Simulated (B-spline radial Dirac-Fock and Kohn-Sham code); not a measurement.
## Compton profile of Rn²⁹⁺

System: the Rn²⁹⁺ ion, configuration [Kr] 4d10 4f11.

Method: the impulse approximation on configuration-average Dirac-Fock orbitals. Computed with an atomic code on a B-spline grid. pz is in atomic units of momentum; subshell profiles are per electron, for a selection of subshells; open shells are spread over both j values by their weights.

| pz | J total | J 2p3/2 | J 3d3/2 | J 4d5/2 | J 4f7/2 |
| --- | --- | --- | --- | --- | --- |
| 0 | 2.740 | 0.0164 | 0.0265 | 0.0642 | 0.0499 |
| 0.5 | 2.734 | 0.0164 | 0.0265 | 0.0642 | 0.0499 |
| 0.6 | 2.731 | 0.0164 | 0.0265 | 0.0642 | 0.0499 |
| 0.8 | 2.724 | 0.0164 | 0.0265 | 0.0642 | 0.0499 |
| 1 | 2.715 | 0.0164 | 0.0265 | 0.0642 | 0.0499 |
| 1.2 | 2.704 | 0.0164 | 0.0265 | 0.0642 | 0.0499 |
| 1.4 | 2.691 | 0.0164 | 0.0265 | 0.0642 | 0.0499 |
| 1.6 | 2.676 | 0.0164 | 0.0265 | 0.0642 | 0.0499 |
| 1.8 | 2.658 | 0.0164 | 0.0265 | 0.0642 | 0.0499 |
| 2 | 2.639 | 0.0164 | 0.0265 | 0.0641 | 0.0499 |
| 2.5 | 2.579 | 0.0164 | 0.0265 | 0.0637 | 0.0499 |
| 3 | 2.504 | 0.0164 | 0.0265 | 0.0629 | 0.0498 |
| 4 | 2.310 | 0.0164 | 0.0265 | 0.0592 | 0.0491 |
| 5 | 2.065 | 0.0164 | 0.0264 | 0.0519 | 0.0472 |
| 7 | 1.532 | 0.0163 | 0.0259 | 0.0310 | 0.0384 |
| 10 | 0.9327 | 0.0159 | 0.0239 | 0.00870 | 0.0210 |
| 15 | 0.4736 | 0.0145 | 0.0170 | 0.00266 | 0.00538 |
| 20 | 0.2709 | 0.0122 | 0.00976 | 0.00233 | 0.00126 |
| 30 | 0.1075 | 0.00705 | 0.00240 | 0.000711 | 8.47e-05 |
| 40 | 0.05098 | 0.00345 | 0.000561 | 0.000161 | 8.24e-06 |
| 60 | 0.01656 | 0.000745 | 4.30e-05 | 1.07e-05 | < 1e-6 |
| 100 | 0.003729 | 5.13e-05 | 1.00e-06 | < 1e-6 | < 1e-6 |

J(0) = 2.740. The 4d5/2 subshell gives the largest part, 14 %.

Mean momentum ⟨p⟩ by subshell (a.u.): 1s1/2 98.3, 2s1/2 35.0, 2p1/2 45.7, 2p3/2 38.2, 3s1/2 17.6, 3p1/2 20.9, 3p3/2 18.7, 3d3/2 22.5, 3d5/2 21.7, 4s1/2 9.49, 4p1/2 10.7, 4p3/2 9.83, 4d3/2 11.1, 4d5/2 10.8, 4f5/2 11.8, 4f7/2 11.7.
